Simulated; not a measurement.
A set of 12 reactions (substitution), with CCSD(T)/CBS values in kJ/mol:

```csv
reaction,ΔE
`C[CH](C)[Al]([OH])[OH]` + CH₃NH₂ → `CNC(C)C` + `[OH][AlH][OH]`,29.1
`CC(C)CCC(C)(C)C` + HCl → `CC(C)CCl` + `CC(C)(C)C`,10.8
`CC(C)CCC(C)(C)C` + H–F → `CC(C)(C)F` + `CCC(C)C`,17.9
`CC(C)CCC(C)(C)C` + `[OH][GaH][OH]` → `CC(C)[O][GaH][OH]` + `CCC(C)(C)C`,37.9
`CC[N](C)[GaH2]` + `[NH2][Sn][OH]` → `C[O][Sn][NH2]` + `C[N](C)[GaH2]`,60.4
`CC(C)CCC(C)(C)C` + `N=C(O)O` → `CN=C(O)O` + `CC(C)CCC(C)C`,35.3
`C[CH](C)[Al]([OH])[OH]` + `[CH3][SnH]([OH])[SH]` → `C[O][SnH]([CH3])[SH]` + `C[CH2][Al]([OH])[OH]`,47.0
`CC[N](C)[GaH2]` + `N#CO` → `CCOC#N` + `C[NH][GaH2]`,1.9
`CC[N](C)[GaH2]` + HCl → `CCCl` + `C[NH][GaH2]`,-3.7
`C=[CH][GeH2][Cl]` + H₂S → `C=CS` + `[Cl][GeH3]`,39.0
`CC(C)CCC(C)(C)C` + `[OH][Ga]([F])[SH]` → `C[O][Ga]([F])[SH]` + `CCCCC(C)(C)C`,66.6
`C[CH](C)[Al]([OH])[OH]` + `CC(C)[O][Ge][OH]` → `CC(C)[O][Ge][O]C(C)C` + `[OH][AlH][OH]`,36.1
```

Program: an electronic-structure code. Geometries: PBE0-D4/def2-TZVP. ΔE: electronic, gas phase. CCSD(T)/CBS adds triple-zeta CCSD(T) − MP2 to the extrapolated MP2 energy (def2 sets, frozen cores). This one scheme is used for every species. Functionals use def2-TZVPP. B3LYP here is the variant with VWN-RPA as its local correlation; programs differ in this. Elements past krypton have def2 core potentials. For Ga, Ge, Sn outer-core shells are correlated without core-valence functions, which leaves a few kJ/mol of doubt a bond. Scalar relativity is left out up to krypton. One conformer a species, not always the lowest.

Question: Give the mean, mean absolute and largest difference (level minus CCSD(T)/CBS, kJ/mol) for: PBE0-D4, ωB97X-V, ωB97M-V, PBE, r2SCAN, B3LYP, MP2/def2-TZVPP, SCS-MP2/def2-TZVPP, CCSD/def2-TZVPP, CCSD(T)/def2-TZVPP, HF/def2-QZVPP, MP2/def2-QZVPP, HF/CBS(def2), MP2/CBS(def2). (Estimate.)

Answer: The calculation gave: 
```
             level   mean  mean absolute  largest
           PBE0-D4   -3.6            4.6    -11.1
           ωB97X-V   -6.4            6.4    -18.7
           ωB97M-V   -3.4            3.5    -14.4
               PBE   -9.3           11.3    -29.4
            r2SCAN   -7.8            8.4    -27.6
             B3LYP  -14.0           14.5    -41.3
    MP2/def2-TZVPP    3.9            3.9     12.4
SCS-MP2/def2-TZVPP   -1.6            1.6     -3.5
   CCSD/def2-TZVPP   -1.7            2.5     -6.7
CCSD(T)/def2-TZVPP   -0.5            1.9      3.9
     HF/def2-QZVPP  -18.0           18.0    -47.4
    MP2/def2-QZVPP    4.1            4.1     13.3
      HF/CBS(def2)  -18.0           18.0    -47.4
     MP2/CBS(def2)    4.3            4.4     13.9
```

The largest T1 diagnostic in the set is 0.017, for `C[O][Sn][NH2]` (customary mark 0.02).

CCSD(T)/CBS is a level of theory with its own doubt, and the functionals carry their triple-zeta basis error, so these figures describe this set and don't rank the functionals.

Wall times of runs on species here (2 to 29 atoms): PBE0-D4/def2-TZVPP single point (37 runs), 0.15 to 21 s each on 2 to 6 threads, plus one NVIDIA H100 GPU for 10 of the runs; wB97M-V/def2-TZVPP single point (37 runs), 0.55 to 19 s each on 2 to 6 threads, plus one NVIDIA H100 GPU for 10 of the runs; CCSD(T)/def2-QZVPP single point (7 runs), 0.75 s to 5.6 min each on 2 to 4 threads, plus one NVIDIA H100 GPU for 2 of the runs; PBE0-D4/def2-TZVP vibrational analysis (25 runs), 1.2 s to 5 min each on 2 to 4 threads, plus one NVIDIA H100 GPU for one of the runs. They ran on various AMD EPYC, Arm Neoverse and Intel Xeon processors (where recorded). Some hosts and some GPUs were shared, so the times are rough. The program was a development build.
